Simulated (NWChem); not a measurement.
```tsv
	SMILES	formula	geometry optimised at
A	C[O][Cd][F]	CH3CdFO	PBE0/def2-SVP
B	[SiH3][SbH][SiH3]	Si2SbH7	PBE-D3(BJ)/def2-SVP
C	[In]([F])([F])[I]	InIF2	PBE0/def2-SVP
D	[PH3]->[Au][SH]	AuPH4S	PBE-D3(BJ)/def2-SVP
```

Task: Rank by dipole moment, lowest first, as NWChem gives it at OLYP/def2-SVP; def2 core potentials past Kr. Flexible species stand in one conformer each, which need not be the lowest.

Result: B (0.28 D), A (1.64 D), C (2.11 D), D (6.03 D)
